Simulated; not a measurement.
The gradient vanishes at this geometry of [InBr2]+.

```xyz
3

In    -0.1204     0.8098     1.0689
Br    -0.0466     0.7877    -1.5050
Br     0.1746    -1.6501     0.3667
```
Charge +1, spin multiplicity 3.

Problem. Is this stationary point a minimum or a saddle point for r2SCAN/def2-TZVP with def2 ECPs, unrestricted? Give the evidence from the Hessian.

Solution. Minimum. Modes (cm⁻¹): 98, 170, 220. At this level the state lies 175.1 kJ/mol above the end found at multiplicity 1. At this point <S²> = 2.01. Spin–orbit coupling is left out, which matters for heavy atoms.
